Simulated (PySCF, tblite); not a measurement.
Isomers of C7H8N (doublet state), one GFN2-xTB conformer each. Single-point energies are computed at B3LYP/pcH-1 (PySCF, gas phase, no added dispersion term), electronic only. GFN2-xTB treats the open shell by occupation alone, and not every SCF solution was tested for stability.

Question: Rank them by B3LYP/pcH-1 energy, lowest first (kJ/mol).
A. `[NH:1][CH2:2][c:3]1[cH:4][cH:5][cH:6][cH:7][cH:8]1` (doublet state) with H–N1–C2–C3 -1°, N1–C2–C3–C4 -131°
B. `[CH2:1][c:2]1[cH:3][cH:4][cH:5][cH:6][c:7]1[NH2:8]` (doublet state) with H–C1–C2–C3 178° and 0°, C6–C7–N8–H 160° and 16°
C. `[CH3:1][CH:2][c:3]1[cH:4][cH:5][n:6][cH:7][cH:8]1` (doublet state) with C1–C2–C3–C4 0°
D. `[N:1]#[C:2][C@@H:3]1[CH:4][CH:5]=[CH:6][CH2:7][CH2:8]1` (doublet state) with C2–C3–C4–C5 -93°, C3–C4–C5–C6 0°, C5–C6–C7–C8 -26°, C6–C7–C8–C3 52°
E. `[CH:1]#[C:2][C@@H:3]1[CH2:4][CH:5][N:6]=[CH:7][CH2:8]1` (doublet state) with C2–C3–C4–C5 -161°, C3–C4–C5–N6 3°, C4–C5–N6–C7 13°, N6–C7–C8–C3 -46°
F. `[NH2:1][C@@:2]12[CH:3]=[C:4][C@@H:5]([CH:6]=[CH:7]1)[CH2:8]2` (doublet state) with H–N1–C2–C3 61° and -65°
G. `[N:1]#[C:2][C@@H:3]1[CH2:4][CH:5]=[C:6][CH2:7][CH2:8]1` (doublet state) with C2–C3–C4–C5 -169°, C3–C4–C5–C6 15°, C5–C6–C7–C8 15°, C6–C7–C8–C3 -45°
H. `[CH:1]#[C:2][C:3]#[C:4][C@H:5]([CH3:6])[CH:7][NH2:8]` (doublet state) with C4–C5–C7–N8 -91°, C5–C7–N8–H 3° and 140°

Answer: B (0.0), C (17.6), D (74.0), A (85.3), G (181.3), E (236.9), F (354.7), H (366.4).

Neighbours under 21 kJ/mol apart ([CH2]c1ccccc1N and C[CH]c1ccncc1; N#C[C@@H]1[CH]C=CCC1 and [NH]Cc1ccccc1; N[C@@]12C=[C][C@@H](C=C1)C2 and C#CC#C[C@H](C)[CH]N) can change places with a better method, another conformer or zero-point energy. GFN2-xTB itself gives, in the same order: 8.7, 0.0, 88.1, 111.9, 196.7, 164.7, 265.4, 372.4. GFN2-xTB puts C[CH]c1ccncc1 lowest instead; measured from each level's own lowest isomer, the values differ by up to 89.3 kJ/mol (N[C@@]12C=[C][C@@H](C=C1)C2: 265.4 against 354.7).

Q: What happens when harmonic zero-point energies from GFN2-xTB frequencies are added?

A: 
```tsv
SMILES	ZPE (kJ/mol)	electronic (kJ/mol)	with ZPE (kJ/mol)
[CH2]c1ccccc1N	335.0	0.0	0.0
C[CH]c1ccncc1	334.1	17.6	16.7
N#C[C@@H]1[CH]C=CCC1	337.1	74.0	76.2
[NH]Cc1ccccc1	332.3	85.3	82.7
N#C[C@@H]1CC=[C]CC1	338.3	181.3	184.6
C#C[C@@H]1C[CH]N=CC1	331.5	236.9	233.5
N[C@@]12C=[C][C@@H](C=C1)C2	339.4	354.7	359.2
C#CC#C[C@H](C)[CH]N	321.3	366.4	352.7
```

The zero-point energies span 18.1 kJ/mol. The lowest isomer stays, but the order above it changes.

Q: As an exercise, what shares would exp(−E/RT) give at 1000 K from these electronic energies alone (no entropy, no degeneracies)?

A: RT = 8.314 kJ/mol: [CH2]c1ccccc1N 89.2 %, C[CH]c1ccncc1 10.8 %, N#C[C@@H]1[CH]C=CCC1 under 0.1 %, [NH]Cc1ccccc1 under 0.1 %, N#C[C@@H]1CC=[C]CC1 under 0.1 %, C#C[C@@H]1C[CH]N=CC1 under 0.1 %, N[C@@]12C=[C][C@@H](C=C1)C2 under 0.1 %, C#CC#C[C@H](C)[CH]N under 0.1 %.

Wall-clock times with 16 atoms in the input: PySCF (8 runs), 58 s to 1.9 min each. They ran on one thread of various AMD EPYC and Arm Neoverse processors. Each time covers all that its run computed. The hosts were shared with other jobs, which can slow a run.
